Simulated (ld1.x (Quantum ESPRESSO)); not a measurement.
Scattering properties, TM semilocal potential for erbium (Er)

Er, norm-conserving Troullier–Martins (semilocal form), made with ld1.x (Quantum ESPRESSO) 7.5 (PBE, scalar-relativistic). Core [Kr] 4d10 5s2, reference 4f11.5 5p6 5d0.5 6s2 6p0. Waves: 6s (bound): rc 2.80 bohr; 5p (bound): rc 1.75 bohr; 5d (bound): rc 2.75 bohr; 4f (bound): rc 0.75 bohr. Local part: the f channel. Core correction: none.

The phase is arctan(r·u′/u) with u = r·R(r), unwrapped; energies in Ry, scanned from -4 to 5 Ry. A pole is an energy at which the radial function vanishes at the test radius. The pseudo phase is shifted by a multiple of π to meet the all-electron one at the reference energy, and phase errors are pseudo minus all-electron; the curves can meet again beyond the range given. Levels narrower than the energy grid can be missing from the lists of poles.

```json
{"channel": "s", "radius (bohr)": "3.04", "reference energy (Ry)": "-0.31", "poles, all-electron": "-3.95, 1.82", "poles, pseudo": "1.47, 4.78", "unbroken range about the reference energy with phases within 0.05 rad": "-3.8 to 1.5", "phase error 1 Ry above the reference energy (rad)": "-0.026"}
{"channel": "p", "radius (bohr)": "3.04", "reference energy (Ry)": "-2.07", "poles, all-electron": "-1.98, 3.10", "poles, pseudo": "-1.98, 2.93", "unbroken range about the reference energy with phases within 0.05 rad": "below 0.4", "phase error 1 Ry above the reference energy (rad)": "-0.001"}
{"channel": "d", "radius (bohr)": "3.04", "reference energy (Ry)": "-0.11", "poles, all-electron": "0.53", "poles, pseudo": "0.53", "unbroken range about the reference energy with phases within 0.05 rad": "below 2.5", "phase error 1 Ry above the reference energy (rad)": "+0.002"}
{"channel": "f", "radius (bohr)": "3.04", "reference energy (Ry)": "-0.46", "poles, all-electron": "-0.44, 3.24", "poles, pseudo": "-0.44, 3.25", "unbroken range about the reference energy with phases within 0.05 rad": "the whole range", "phase error 1 Ry above the reference energy (rad)": "+0.000"}
```

A Bessel basis up to 400 Ry misses an occupied level by 0.02 Ry, so cutoffs and ghosts were not judged.

Phases in the s channel:

| E (Ry) | all-electron | pseudo |
| --- | --- | --- |
| -4.00 | 0.927 | -1.754 |
| -3.76 | -1.729 | -1.762 |
| -3.52 | -1.752 | -1.770 |
| -3.28 | -1.766 | -1.779 |
| -3.04 | -1.779 | -1.789 |
| -2.80 | -1.792 | -1.801 |
| -2.56 | -1.807 | -1.815 |
| -2.32 | -1.825 | -1.832 |
| -2.08 | -1.846 | -1.853 |
| -1.84 | -1.872 | -1.879 |
| -1.60 | -1.905 | -1.912 |
| -1.36 | -1.950 | -1.957 |
| -1.12 | -2.015 | -2.021 |
| -0.88 | -2.114 | -2.119 |
| -0.64 | -2.285 | -2.288 |
| -0.40 | -2.615 | -2.615 |
| -0.16 | -3.227 | -3.230 |
| 0.08 | -3.867 | -3.881 |
| 0.32 | -4.224 | -4.245 |
| 0.56 | -4.408 | -4.433 |
| 0.80 | -4.515 | -4.543 |
| 1.04 | -4.585 | -4.618 |
| 1.28 | -4.635 | -4.674 |
| 1.52 | -4.673 | -4.722 |
| 1.76 | -4.705 | -4.767 |
| 2.00 | -4.732 | -4.815 |
| 2.24 | -4.757 | -4.875 |
| 2.48 | -4.780 | -4.966 |
| 2.72 | -4.804 | -5.146 |
| 2.96 | -4.829 | -5.715 |
| 3.20 | -4.856 | -7.012 |
| 3.44 | -4.888 | -7.487 |
| 3.68 | -4.927 | -7.645 |
| 3.92 | -4.978 | -7.724 |
| 4.16 | -5.050 | -7.774 |
| 4.40 | -5.163 | -7.810 |
| 4.64 | -5.363 | -7.839 |
| 4.88 | -5.769 | -7.864 |

The run behind this took 3.6 s of wall time on one thread (processor not recorded).
